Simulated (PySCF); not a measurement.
CH6GeOSi

The system: CH6GeOSi, a silylene (divalent Si1, bonded to 1 C + 1 O); neutral, singlet. The structure, one conformer, was relaxed in the gas phase by PBE0-D3(BJ)/def2-SVP. No frequency run checks that it is a minimum.

The strong deshielding of the divalent centre rests on a low-lying excitation, and density functionals tend to overstate it.

SMILES: C[Si][O][GeH3]

```xyz
10

Si   -0.797   -1.738    0.204
C    -1.786   -0.107    0.012
O     0.771   -1.170    0.166
Ge    1.665    0.373    0.001
H    -1.516    0.618    0.802
H    -1.548    0.371   -0.957
H    -2.875   -0.267    0.051
H     1.294    1.287    1.183
H     3.154    0.004    0.029
H     1.276    1.029   -1.336
```
(Å; atoms numbered from 1)

Shieldings: GIAO PBE0/pcSseg-2. Shifts are against computed references at the same level: C TMS (σ 184.1 ppm), H TMS (σ 31.24 ppm), Si TMS (σ 341.3 ppm). Core levels by delta-SCF with SCAN, pcX-2 on the ionised atom and pcseg-1 elsewhere, spin-free X2C (2p3/2 is the spin-free 2p value less a third of a first-order spin-orbit splitting); from the vacuum level, for chosen atoms.

(1) Give the shieldings and core levels atom by atom.

(2) By CAM-B3LYP/def2-SVPD (TDDFT singlets, Tamm-Dancoff triplets, ionisation by delta-SCF), where does absorption start, and what does vertical ionisation take?

Results:

(1) 
```csv
atoms,bonded to,σ (ppm),δ (ppm),core level (eV)
Si1,1 C + 1 O,-57.7,399.0,2p3/2 107.09
C2,1 Si + 3 H,150.6,33.5,1s 289.84
O3,1 Ge + 1 Si,103.3,-,1s 537.34
Ge4,1 O + 3 H,1455.9,-,-
H5 H6 H7,1 C,30.62,0.62,-
H8 H9 H10,1 Ge,25.89,5.36,-
```

Values are those of this one static structure, with the three H of a rotating XH3 group averaged; atoms that internal rotation interchanges would show their mean in an NMR spectrum.

(2) The lowest singlet lies at 3.30 eV (f 0.031), the strongest of the first 6 at 6.86 eV (f 0.377), the lowest triplet at 1.93 eV; vertical ionisation takes 8.26 eV.

Shieldings and excitations lack spin-orbit coupling, which matters at and next to atoms heavier than Zn.

The 3 runs behind this took 95 s in all, one thread each of Arm Neoverse V1 on a shared host, launched as `OMP_NUM_THREADS=1 python cluster_run.py task.json out`.
